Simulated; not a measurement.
Molecular dynamics of C₃H₅FO₃

input.yaml

```yaml
crystal:
  periodic: [false, false, false]
  atoms:
    - { symbol: O, position_ang: [-0.385072, -1.879701, -0.377955] }
    - { symbol: C, position_ang: [0.236665, -1.285646, 0.799433] }
    - { symbol: C, position_ang: [0.055378, 0.313404, 0.711263] }
    - { symbol: F, position_ang: [-0.226078, 0.905475, 1.927135] }
    - { symbol: O, position_ang: [1.094005, 1.079826, -0.073701] }
    - { symbol: C, position_ang: [0.055135, 1.277762, -1.12778] }
    - { symbol: O, position_ang: [-1.024828, 0.568127, -0.355375] }
    - { symbol: H, position_ang: [-0.93593, -1.018986, -0.673869] }
    - { symbol: H, position_ang: [1.33074, -1.524415, 0.855304] }
    - { symbol: H, position_ang: [-0.228936, -1.615943, 1.772458] }
    - { symbol: H, position_ang: [-0.191385, 2.360987, -1.321393] }
    - { symbol: H, position_ang: [0.297404, 0.764109, -2.101619] }
basis:
  gaussian: { orbitals: STO-3G }
hamiltonian:
  xc: pbe
md:
  timestep: 0.5
  n_steps: 153
  ensemble: nve
  temperature: 300.0
  initial_velocities: maxwell_boltzmann
  seed: 31718
  masses: [{ species: H, mass: 3.016 }]
```

Launched with:

```bash
$ dft run input.yaml --threads 1 --pin off --max-ram 2048MiB --backend cpu --events-out ev --progress --plain --runs-dir out
```

It starts from a relaxed structure.

Output, in part (one step line in 3, the closing report, with atoms numbered from 0):

```
md step     0: t =     0.00 fs  T =   300.0 K  F+E_penalty+E_count = -11873.59969075 eV  E_kin = 0.387780 eV  conserved = -11873.21191075 eV  (26 SCF iters)
md step     3: t =     1.50 fs  T =   284.5 K  F+E_penalty+E_count = -11873.57958736 eV  E_kin = 0.367756 eV  conserved = -11873.21183117 eV  (29 SCF iters)
md step     6: t =     3.00 fs  T =   247.5 K  F+E_penalty+E_count = -11873.53155262 eV  E_kin = 0.319913 eV  conserved = -11873.21163946 eV  (29 SCF iters)
md step     9: t =     4.50 fs  T =   208.6 K  F+E_penalty+E_count = -11873.48116809 eV  E_kin = 0.269658 eV  conserved = -11873.21150999 eV  (22 SCF iters)
md step    12: t =     6.00 fs  T =   181.5 K  F+E_penalty+E_count = -11873.44611721 eV  E_kin = 0.234595 eV  conserved = -11873.21152262 eV  (22 SCF iters)
md step    15: t =     7.50 fs  T =   165.7 K  F+E_penalty+E_count = -11873.42578653 eV  E_kin = 0.214205 eV  conserved = -11873.21158162 eV  (21 SCF iters)
md step    18: t =     9.00 fs  T =   155.6 K  F+E_penalty+E_count = -11873.41269832 eV  E_kin = 0.201111 eV  conserved = -11873.21158762 eV  (22 SCF iters)
md step    21: t =    10.50 fs  T =   150.0 K  F+E_penalty+E_count = -11873.40549354 eV  E_kin = 0.193939 eV  conserved = -11873.21155420 eV  (26 SCF iters)
md step    24: t =    12.00 fs  T =   151.9 K  F+E_penalty+E_count = -11873.40793563 eV  E_kin = 0.196383 eV  conserved = -11873.21155241 eV  (22 SCF iters)
md step    27: t =    13.50 fs  T =   161.1 K  F+E_penalty+E_count = -11873.41979735 eV  E_kin = 0.208176 eV  conserved = -11873.21162176 eV  (22 SCF iters)
md step    30: t =    15.00 fs  T =   170.1 K  F+E_penalty+E_count = -11873.43164577 eV  E_kin = 0.219918 eV  conserved = -11873.21172733 eV  (22 SCF iters)
md step    33: t =    16.50 fs  T =   168.5 K  F+E_penalty+E_count = -11873.42957764 eV  E_kin = 0.217798 eV  conserved = -11873.21177982 eV  (23 SCF iters)
md step    36: t =    18.00 fs  T =   151.2 K  F+E_penalty+E_count = -11873.40717591 eV  E_kin = 0.195468 eV  conserved = -11873.21170823 eV  (23 SCF iters)
md step    39: t =    19.50 fs  T =   126.2 K  F+E_penalty+E_count = -11873.37468055 eV  E_kin = 0.163137 eV  conserved = -11873.21154385 eV  (23 SCF iters)
md step    42: t =    21.00 fs  T =   110.4 K  F+E_penalty+E_count = -11873.35407906 eV  E_kin = 0.142646 eV  conserved = -11873.21143306 eV  (21 SCF iters)
md step    45: t =    22.50 fs  T =   114.9 K  F+E_penalty+E_count = -11873.36001839 eV  E_kin = 0.148535 eV  conserved = -11873.21148357 eV  (28 SCF iters)
md step    48: t =    24.00 fs  T =   135.0 K  F+E_penalty+E_count = -11873.38612384 eV  E_kin = 0.174498 eV  conserved = -11873.21162548 eV  (22 SCF iters)
md step    51: t =    25.50 fs  T =   156.3 K  F+E_penalty+E_count = -11873.41374058 eV  E_kin = 0.202027 eV  conserved = -11873.21171404 eV  (22 SCF iters)
md step    54: t =    27.00 fs  T =   169.2 K  F+E_penalty+E_count = -11873.43036290 eV  E_kin = 0.218655 eV  conserved = -11873.21170750 eV  (21 SCF iters)
md step    57: t =    28.50 fs  T =   173.5 K  F+E_penalty+E_count = -11873.43588807 eV  E_kin = 0.224223 eV  conserved = -11873.21166544 eV  (22 SCF iters)
md step    60: t =    30.00 fs  T =   173.1 K  F+E_penalty+E_count = -11873.43540963 eV  E_kin = 0.223759 eV  conserved = -11873.21165080 eV  (22 SCF iters)
md step    63: t =    31.50 fs  T =   169.6 K  F+E_penalty+E_count = -11873.43083259 eV  E_kin = 0.219163 eV  conserved = -11873.21167002 eV  (22 SCF iters)
md step    66: t =    33.00 fs  T =   161.1 K  F+E_penalty+E_count = -11873.41985530 eV  E_kin = 0.208176 eV  conserved = -11873.21167890 eV  (22 SCF iters)
md step    69: t =    34.50 fs  T =   147.1 K  F+E_penalty+E_count = -11873.40171403 eV  E_kin = 0.190082 eV  conserved = -11873.21163197 eV  (22 SCF iters)
md step    72: t =    36.00 fs  T =   132.9 K  F+E_penalty+E_count = -11873.38326314 eV  E_kin = 0.171732 eV  conserved = -11873.21153086 eV  (22 SCF iters)
md step    75: t =    37.50 fs  T =   129.0 K  F+E_penalty+E_count = -11873.37816896 eV  E_kin = 0.166715 eV  conserved = -11873.21145422 eV  (22 SCF iters)
md step    78: t =    39.00 fs  T =   143.0 K  F+E_penalty+E_count = -11873.39631596 eV  E_kin = 0.184823 eV  conserved = -11873.21149275 eV  (22 SCF iters)
md step    81: t =    40.50 fs  T =   170.8 K  F+E_penalty+E_count = -11873.43241757 eV  E_kin = 0.220792 eV  conserved = -11873.21162592 eV  (29 SCF iters)
md step    84: t =    42.00 fs  T =   198.9 K  F+E_penalty+E_count = -11873.46883766 eV  E_kin = 0.257100 eV  conserved = -11873.21173741 eV  (29 SCF iters)
md step    87: t =    43.50 fs  T =   215.6 K  F+E_penalty+E_count = -11873.49050083 eV  E_kin = 0.278742 eV  conserved = -11873.21175867 eV  (29 SCF iters)
md step    90: t =    45.00 fs  T =   218.4 K  F+E_penalty+E_count = -11873.49403016 eV  E_kin = 0.282308 eV  conserved = -11873.21172245 eV  (28 SCF iters)
md step    93: t =    46.50 fs  T =   210.9 K  F+E_penalty+E_count = -11873.48433708 eV  E_kin = 0.272655 eV  conserved = -11873.21168190 eV  (27 SCF iters)
md step    96: t =    48.00 fs  T =   197.8 K  F+E_penalty+E_count = -11873.46732185 eV  E_kin = 0.255664 eV  conserved = -11873.21165824 eV  (22 SCF iters)
md step    99: t =    49.50 fs  T =   181.8 K  F+E_penalty+E_count = -11873.44663915 eV  E_kin = 0.234996 eV  conserved = -11873.21164301 eV  (23 SCF iters)
md step   102: t =    51.00 fs  T =   164.9 K  F+E_penalty+E_count = -11873.42479676 eV  E_kin = 0.213177 eV  conserved = -11873.21161938 eV  (22 SCF iters)
md step   105: t =    52.50 fs  T =   150.0 K  F+E_penalty+E_count = -11873.40543939 eV  E_kin = 0.193857 eV  conserved = -11873.21158243 eV  (22 SCF iters)
md step   108: t =    54.00 fs  T =   141.0 K  F+E_penalty+E_count = -11873.39384039 eV  E_kin = 0.182283 eV  conserved = -11873.21155774 eV  (22 SCF iters)
md step   111: t =    55.50 fs  T =   140.3 K  F+E_penalty+E_count = -11873.39290628 eV  E_kin = 0.181310 eV  conserved = -11873.21159602 eV  (22 SCF iters)
md step   114: t =    57.00 fs  T =   143.5 K  F+E_penalty+E_count = -11873.39712217 eV  E_kin = 0.185436 eV  conserved = -11873.21168643 eV  (22 SCF iters)
md step   117: t =    58.50 fs  T =   141.3 K  F+E_penalty+E_count = -11873.39438694 eV  E_kin = 0.182645 eV  conserved = -11873.21174182 eV  (22 SCF iters)
md step   120: t =    60.00 fs  T =   127.9 K  F+E_penalty+E_count = -11873.37701542 eV  E_kin = 0.165302 eV  conserved = -11873.21171390 eV  (22 SCF iters)
md step   123: t =    61.50 fs  T =   105.7 K  F+E_penalty+E_count = -11873.34829903 eV  E_kin = 0.136660 eV  conserved = -11873.21163950 eV  (23 SCF iters)
md step   126: t =    63.00 fs  T =    82.6 K  F+E_penalty+E_count = -11873.31832842 eV  E_kin = 0.106760 eV  conserved = -11873.21156873 eV  (22 SCF iters)
md step   129: t =    64.50 fs  T =    66.1 K  F+E_penalty+E_count = -11873.29696971 eV  E_kin = 0.085443 eV  conserved = -11873.21152665 eV  (22 SCF iters)
md step   132: t =    66.00 fs  T =    60.9 K  F+E_penalty+E_count = -11873.29019285 eV  E_kin = 0.078675 eV  conserved = -11873.21151742 eV  (22 SCF iters)
md step   135: t =    67.50 fs  T =    67.9 K  F+E_penalty+E_count = -11873.29933028 eV  E_kin = 0.087794 eV  conserved = -11873.21153632 eV  (22 SCF iters)
md step   138: t =    69.00 fs  T =    85.3 K  F+E_penalty+E_count = -11873.32185721 eV  E_kin = 0.110285 eV  conserved = -11873.21157200 eV  (23 SCF iters)
md step   141: t =    70.50 fs  T =   109.2 K  F+E_penalty+E_count = -11873.35279677 eV  E_kin = 0.141175 eV  conserved = -11873.21162151 eV  (23 SCF iters)
md step   144: t =    72.00 fs  T =   134.1 K  F+E_penalty+E_count = -11873.38506141 eV  E_kin = 0.173371 eV  conserved = -11873.21169014 eV  (30 SCF iters)
md step   147: t =    73.50 fs  T =   152.8 K  F+E_penalty+E_count = -11873.40923229 eV  E_kin = 0.197481 eV  conserved = -11873.21175166 eV  (30 SCF iters)
md step   150: t =    75.00 fs  T =   158.9 K  F+E_penalty+E_count = -11873.41716287 eV  E_kin = 0.205409 eV  conserved = -11873.21175383 eV  (30 SCF iters)
md step   153: t =    76.50 fs  T =   152.4 K  F+E_penalty+E_count = -11873.40863186 eV  E_kin = 0.196942 eV  conserved = -11873.21169017 eV  (26 SCF iters)
Total energy: -11873.40865282 eV, -436.3397199056 hartree
Atom 0 at    -0.543994    -2.018123    -0.135399 Å, force     0.391763     0.088599     0.316081 eV/Å
Atom 1 at     0.305842    -1.264973     0.819343 Å, force    -1.206559    -0.473948    -0.242881 eV/Å
Atom 2 at     0.039256     0.297579     0.632539 Å, force    -0.118271    -0.606726     0.020538 eV/Å
Atom 3 at    -0.294322     0.861003     1.855633 Å, force    -0.179110     0.433035    -0.230931 eV/Å
Atom 4 at     1.119264     1.018448    -0.109996 Å, force     0.932956     0.311725     0.369714 eV/Å
Atom 5 at     0.092969     1.479244    -1.046844 Å, force    -0.851725    -0.016208    -1.146853 eV/Å
Atom 6 at    -0.961310     0.543056    -0.528028 Å, force     0.124370    -0.379793     0.869387 eV/Å
Atom 7 at    -0.780248    -1.217837    -0.771736 Å, force    -0.184925     0.323998    -0.055313 eV/Å
Atom 8 at     1.384345    -1.461584     0.669090 Å, force     0.661971    -0.023407    -0.084515 eV/Å
Atom 9 at     0.043838    -1.552660     1.874945 Å, force     0.065210     0.021603    -0.183476 eV/Å
Atom 10 at    -0.224328     2.548043    -0.907425 Å, force     0.076840     0.285007     0.046112 eV/Å
Atom 11 at     0.288310     1.301104    -2.149975 Å, force     0.287480     0.036114     0.322137 eV/Å
Dipole moment:     0.067295     0.371163    -0.077962 e Å
```

All steps were run. The conserved energy stayed within 0.04 meV per atom of its start (net change 0.018 meV per atom), so the integration is sound. The temperature averaged 0.48 of the 300 K drawn at the start: a run that starts near a minimum puts about half its kinetic energy into the potential. A run of 0.076 ps of so small a system gives no equilibrium averages. Limits of this set-up: minimal basis.

The same pairs are bonded in the first frame and the last. Pairs count as bonded within 1.25 times the sum of covalent radii (0.12 Å more for H–H).

Last frame:

```xyz
12
Properties=species:S:1:pos:R:3
O -0.544 -2.018 -0.135
C 0.306 -1.265 0.819
C 0.039 0.298 0.632
F -0.294 0.861 1.856
O 1.119 1.018 -0.110
C 0.093 1.479 -1.047
O -0.961 0.543 -0.528
H -0.780 -1.218 -0.772
H 1.384 -1.462 0.669
H 0.044 -1.553 1.875
H -0.224 2.548 -0.907
H 0.288 1.301 -2.150
```

The run took 12 min on 1 thread of Arm Neoverse N1, with other jobs on the host, peak memory 0.11 GiB.
